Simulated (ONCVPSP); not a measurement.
**Before and after: ONCV potential for U (Z = 92)**

```json
{
 "Element": "uranium",
 "Generator": "ONCVPSP 4.0.1",
 "Type": "optimised norm-conserving Vanderbilt (ONCV)",
 "Functional": "revPBE",
 "Relativity": "scalar-relativistic",
 "Frozen core": "[Xe] 4f14 5d10",
 "Valence charge": "14",
 "Reference configuration": "5f2 6s2 6p6 6d2 7s2",
 "Partial waves": "6s+7s: rc 2.15 bohr, ncon 4, nbas 8, qcut 5.8 1/bohr, 2 projectors; 6p: rc 1.95 bohr, ncon 3, nbas 7, qcut 5.1 1/bohr, 2 projectors, debl 3.3 Ha; 6d: rc 3.95 bohr, ncon 4, nbas 9, qcut 3.6 1/bohr, 1 projector; 5f: rc 1.85 bohr, ncon 3, nbas 8, qcut 10.2 1/bohr, local",
 "Local potential": "the f channel",
 "Core correction": "Teter function, fcfact 4.5, rcfact 1"
}
```

All-electron outer shells of the reference configuration (revPBE, scalar-relativistic, ld1.x):

```
shell  level (eV)  outermost node (bohr)  outermost maximum (bohr)
   5d     -103.23                   0.43                      0.79
   6s      -50.59                   0.78                      1.34
   6p      -25.27                   0.88                      1.59
   5f       -6.31                   0.44                      1.04
   7s       -4.54                   1.73                      3.37
   6d       -3.06                   1.07                      2.29
```

Change: core correction Teter function, fcfact 4.5, rcfact 2.

Cutoffs: the cutoffs (Ha) at which the residual kinetic energy of the hardest occupied pseudo-wave falls to 1 and 0.1 mHa per electron; they do not see the model core or the augmentation charge, which bear on the density cutoff. Errors are all-electron minus pseudo energies relative to the spin-unpolarised reference configuration.

**Question.** Predict the effect on cutoff, ghosts and configuration errors.

**Answer.** The potential gets neither clearly harder nor softer (36 Ha and 41 Ha → 36 Ha and 41 Ha); both files keep a bound ghost (s); of the 4 tests that both files solve, the error grows in 4 and shrinks in 0 by more than 15 % and 0.3 meV (median size 85.2 → 212.9 meV). A model core, the more so a compact one, raises the density cutoff, which this test does not measure.

| quantity | base | changed |
| --- | --- | --- |
| cutoff, loose | 36 Ha | 36 Ha |
| cutoff, tight | 41 Ha | 41 Ha |
| bound ghosts | s | s |
| GHOST(+) flags under 300 eV | d at 16.1 eV, p at 72.6 eV | d at 16.1 eV, p at 72.6 eV |
| error for 5f3 6s2 6p6 6d1 7s2, meV [ΔE -2.17 eV] | -101 | -143 |
| error for 5f3 6s2 6p6 6d1 7s1, meV [ΔE 4.46 eV] | -91 | -172 |
| error for 5f3 6s2 6p6 6d1 7s0, meV [ΔE 16.37 eV] | -80 | -370 |
| error for 5f3 6s2 6p6 6d1 7s0 7p1, meV [ΔE 8.41 eV] | -78 | -254 |
| s: phases at 2.18 bohr within 0.05 rad from the reference energy up to (Ha; the scan ends near 5) | to the end of the scan | to the end of the scan |
| p: phases at 1.98 bohr within 0.05 rad from the reference energy up to (Ha; the scan ends near 5) | 3.7 | 3.7 |
| d: phases at 4.02 bohr within 0.05 rad from the reference energy up to (Ha; the scan ends near 5) | 0.3 | 0.3 |
| f: phases at 1.88 bohr within 0.05 rad from the reference energy up to (Ha; the scan ends near 5) | 1.1 | 1.1 |
| rms error of d²Exc/dni dnj with the model core, mHa | 4.16 | 4.22 |

 A true bound ghost makes a file unfit for plane-wave use even where its test errors are small: the radial tests pick states by their node count and pass the ghost by.

The phases are scanned on a grid, which can step over a narrow ghost, so a range of agreement may be shorter than given.

Time and hardware: of two timed runs behind this, the shorter took 5.2 s of wall time and the longer 5.3 s, on one thread (processor not recorded).
